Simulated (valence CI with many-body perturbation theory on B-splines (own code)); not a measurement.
## E1 transitions of Hs¹⁰²⁺

Method: configuration interaction combined with many-body perturbation theory (CI+MBPT): four valence electrons over a frozen Dirac-Fock core [He], radial functions for each j: 11 s, 11 p, 10 d, 8 f, 5 g, 2 h, with the one-electron correlation potential Σ1 (screened to all orders), the two-electron term Σ2, the three-electron term Σ3, Breit, model QED; selected single and double excitations, second order for the rest, scaled by the run's own slope (own B-spline code, finite nucleus).

The last digits are not significant, and no measured levels were compared; by estimate large intervals hold to a few tenths of a per cent, small ones and those within an open d or f shell to about a per cent. Among the levels kept, up to 1400 cm⁻¹ of a level comes from second order outside the variational space, and about a tenth of that is noise between levels of different J, which matters for small intervals.

Lines 1 to 50 of 600 in falling wavelength, among levels below 41026 eV, chosen from the strongest by gf and those to the six lowest levels. Wavelengths and rates use the calculated energies. Electric multipoles are in the length gauge, E1 and E2 with the static RPA response of the core. Weak lines are less certain than strong ones. Lines between different terms over intervals too small for the method are left out, as are lines whose strength nearly cancels. The highest levels of a list are the least certain.

Levels are named by their leading jj configuration (3d3/2^4 stands for four electrons in 3d with j = 3/2), which in mixed levels can hold well under half, so a name can repeat and another be missing. Letters in brackets count levels of one name in rising energy.

| λ vac (nm) | Upper | Lower | A (s⁻¹) | S (a.u.) with core polarisation | S without |
| --- | --- | --- | --- | --- | --- |
| 10.16 | (2s 2p1/2^2 4f7/2) J=3 | (2s 2p1/2^2 4d5/2) J=2 | 1.83e+10 | 6.61e-02 | 6.61e-02 |
| 9.641 | (2s 2p1/2^2 4f7/2) J=4 | (2s 2p1/2^2 4d5/2) J=3 | 2.24e+10 | 8.93e-02 | 8.93e-02 |
| 9.610 | (2s^2 2p1/2 4f7/2) J=4 | (2s^2 2p1/2 4d5/2) J=3 | 2.26e+10 | 8.92e-02 | 8.92e-02 |
| 9.542 | (2s^2 2p1/2 4f7/2) J=3 | (2s^2 2p1/2 4d5/2) J=2 | 2.20e+10 | 6.60e-02 | 6.60e-02 |
| 4.803 | (2s^2 2p1/2 4f5/2) J=2 | (2s^2 2p1/2 4d3/2) J=1 | 1.50e+11 | 4.10e-02 | 4.10e-02 |
| 4.784 | (2s 2p1/2 2p3/2 3p1/2) J=2 [b] | (2s 2p1/2 2p3/2 3s) J=3 | 3.58e+10 | 9.66e-03 | 9.66e-03 |
| 4.745 | (2s 2p1/2^2 4f5/2) J=3 | (2s 2p1/2^2 4d3/2) J=2 | 1.74e+11 | 6.41e-02 | 6.41e-02 |
| 4.689 | (2s 2p1/2^2 4f5/2) J=2 | (2s 2p1/2^2 4d3/2) J=1 | 1.62e+11 | 4.13e-02 | 4.13e-02 |
| 4.623 | (2s^2 2p1/2 4f5/2) J=3 | (2s^2 2p1/2 4d3/2) J=2 | 1.88e+11 | 6.41e-02 | 6.41e-02 |
| 4.345 | (2s 2p1/2^2 4d5/2) J=3 | (2s 2p1/2^2 4p3/2) J=2 | 3.81e+11 | 1.08e-01 | 1.08e-01 |
| 4.289 | (2s^2 2p1/2 4d5/2) J=2 | (2s^2 2p1/2 4p3/2) J=2 | 3.86e+10 | 7.52e-03 | 7.52e-03 |
| 4.284 | (2s 2p1/2^2 4d5/2) J=2 | (2s 2p1/2^2 4p3/2) J=1 | 3.58e+11 | 6.94e-02 | 6.94e-02 |
| 4.281 | (2s^2 2p1/2 4d5/2) J=3 | (2s^2 2p1/2 4p3/2) J=2 | 3.94e+11 | 1.07e-01 | 1.07e-01 |
| 4.262 | (2s^2 2p1/2 4d5/2) J=2 | (2s^2 2p1/2 4p3/2) J=1 | 3.57e+11 | 6.81e-02 | 6.81e-02 |
| 4.210 | (2s 2p1/2^2 4d5/2) J=2 | (2s 2p1/2^2 4p3/2) J=2 | 3.92e+10 | 7.22e-03 | 7.22e-03 |
| 3.005 | (2s 2p1/2 2p3/2^2) J=2 [a] | (2s^2 2p3/2^2) J=2 | 5.00e+09 | 3.35e-04 | 3.36e-04 |
| 2.746 | (2s 2p1/2 2p3/2^2) J=3 | (2s^2 2p3/2^2) J=2 | 2.14e+10 | 1.53e-03 | 1.53e-03 |
| 2.288 | (2s 2p1/2^2 2p3/2) J=2 | (2s^2 2p1/2 2p3/2) J=2 | 3.29e+10 | 9.72e-04 | 9.73e-04 |
| 2.243 | (2s 2p1/2^2 2p3/2) J=2 | (2s^2 2p1/2 2p3/2) J=1 | 3.60e+10 | 1.00e-03 | 1.01e-03 |
| 1.966 | (2s 2p1/2 2p3/2^2) J=2 [b] | (2s^2 2p3/2^2) J=2 | 3.94e+10 | 7.39e-04 | 7.40e-04 |
| 1.959 | (2s 2p1/2 2p3/2^2) J=1 [a] | (2s^2 2p3/2^2) J=2 | 5.50e+10 | 6.13e-04 | 6.14e-04 |
| 1.883 | (2s 2p1/2 2p3/2 3d5/2) J=2 [a] | (2s 2p1/2 2p3/2 3p3/2) J=2 [b] | 1.75e+11 | 2.88e-03 | 2.88e-03 |
| 1.862 | (2s^2 2p3/2 3d5/2) J=1 | (2s^2 2p3/2 3p3/2) J=0 | 5.76e+11 | 5.51e-03 | 5.51e-03 |
| 1.862 | (2s 2p1/2 2p3/2 3d5/2) J=3 [a] | (2s 2p1/2 2p3/2 3p3/2) J=2 [b] | 1.52e+11 | 3.40e-03 | 3.40e-03 |
| 1.859 | (2s^2 2p3/2 3d5/2) J=2 | (2s^2 2p3/2 3p3/2) J=2 | 4.07e+11 | 6.46e-03 | 6.46e-03 |
| 1.836 | (2p1/2^2 2p3/2 3d3/2) J=3 | (2s 2p1/2 2p3/2 3d3/2) J=4 | 1.41e+11 | 3.01e-03 | 3.01e-03 |
| 1.832 | (2s 2p1/2 2p3/2 3d5/2) J=1 [c] | (2s 2p1/2 2p3/2 3p3/2) J=1 [d] | 3.78e+11 | 3.44e-03 | 3.44e-03 |
| 1.822 | (2s 2p1/2 2p3/2 3d5/2) J=4 [b] | (2s 2p1/2 2p3/2 3p3/2) J=3 [b] | 8.96e+11 | 2.41e-02 | 2.41e-02 |
| 1.821 | (2s 2p1/2 2p3/2 3d5/2) J=3 [b] | (2s 2p1/2 2p3/2 3p3/2) J=3 [b] | 5.23e+11 | 1.09e-02 | 1.09e-02 |
| 1.821 | (2s 2p1/2^2 3d5/2) J=3 | (2s 2p1/2^2 3p3/2) J=2 | 1.13e+12 | 2.36e-02 | 2.36e-02 |
| 1.816 | (2s 2p1/2 2p3/2 3d5/2) J=2 [c] | (2s 2p1/2 2p3/2 3p3/2) J=1 [c] | 8.17e+11 | 1.21e-02 | 1.21e-02 |
| 1.813 | (2s 2p1/2 2p3/2 3d5/2) J=2 [d] | (2s 2p1/2 2p3/2 3p3/2) J=1 [d] | 6.86e+11 | 1.01e-02 | 1.01e-02 |
| 1.807 | (2s 2p1/2 2p3/2 3d5/2) J=3 [d] | (2s 2p1/2 2p3/2 3p3/2) J=2 [d] | 1.01e+12 | 2.06e-02 | 2.06e-02 |
| 1.804 | (2s 2p1/2 2p3/2 3d5/2) J=4 [a] | (2s 2p1/2 2p3/2 3p3/2) J=3 [a] | 1.21e+12 | 3.16e-02 | 3.16e-02 |
| 1.802 | (2s^2 2p3/2 3d5/2) J=3 | (2s^2 2p3/2 3p3/2) J=2 | 1.01e+12 | 2.04e-02 | 2.04e-02 |
| 1.800 | (2s 2p1/2^2 3d5/2) J=2 | (2s 2p1/2^2 3p3/2) J=1 | 1.13e+12 | 1.63e-02 | 1.63e-02 |
| 1.798 | (2s 2p1/2 2p3/2 3d5/2) J=2 [d] | (2s 2p1/2 2p3/2 3p3/2) J=1 [c] | 1.94e+11 | 2.78e-03 | 2.78e-03 |
| 1.797 | (2s^2 2p1/2 3d5/2) J=2 | (2s^2 2p1/2 3p3/2) J=1 | 1.16e+12 | 1.66e-02 | 1.66e-02 |
| 1.797 | (2s 2p1/2 2p3/2 3d5/2) J=5 | (2s 2p1/2 2p3/2 3p3/2) J=4 | 1.20e+12 | 3.79e-02 | 3.79e-02 |
| 1.794 | (2s 2p1/2 2p3/2 3d5/2) J=1 [c] | (2s 2p1/2 2p3/2 3p3/2) J=0 [b] | 5.87e+11 | 5.02e-03 | 5.02e-03 |
| 1.794 | (2s 2p1/2 2p3/2 3d5/2) J=1 [a] | (2s 2p1/2 2p3/2 3p3/2) J=0 [a] | 5.42e+11 | 4.64e-03 | 4.64e-03 |
| 1.794 | (2s 2p1/2 2p3/2 3d5/2) J=3 [a] | (2s 2p1/2 2p3/2 3p3/2) J=2 [a] | 7.87e+11 | 1.57e-02 | 1.57e-02 |
| 1.790 | (2s 2p1/2 2p3/2 3d5/2) J=3 [c] | (2s 2p1/2 2p3/2 3p3/2) J=2 [c] | 1.21e+12 | 2.40e-02 | 2.40e-02 |
| 1.790 | (2s^2 2p1/2 3d5/2) J=3 | (2s^2 2p1/2 3p3/2) J=2 | 1.25e+12 | 2.47e-02 | 2.47e-02 |
| 1.787 | (2s 2p1/2 2p3/2 3d5/2) J=2 [b] | (2s 2p1/2 2p3/2 3p3/2) J=1 [b] | 2.58e+11 | 3.63e-03 | 3.63e-03 |
| 1.786 | (2s 2p1/2 2p3/2 3d5/2) J=4 [c] | (2s 2p1/2 2p3/2 3p3/2) J=3 [c] | 1.24e+12 | 3.13e-02 | 3.13e-02 |
| 1.778 | (2s 2p1/2 2p3/2 3d5/2) J=2 [d] | (2s 2p1/2 2p3/2 3p3/2) J=2 [d] | 1.92e+11 | 2.66e-03 | 2.66e-03 |
| 1.777 | (2s 2p1/2 2p3/2 3d5/2) J=3 [b] | (2s 2p1/2 2p3/2 3p3/2) J=2 [b] | 5.54e+11 | 1.08e-02 | 1.08e-02 |
| 1.776 | (2s 2p1/2^2 2p3/2) J=1 | (2s^2 2p1/2 2p3/2) J=2 | 1.19e+11 | 9.87e-04 | 9.88e-04 |
| 1.771 | (2s^2 2p3/2 3d5/2) J=4 | (2s^2 2p3/2 3p3/2) J=3 | 1.31e+12 | 3.23e-02 | 3.23e-02 |

Timing: a run of the calculation behind this took 1.7 min on one thread of Arm Neoverse V2. The host was shared, so the time is rough.
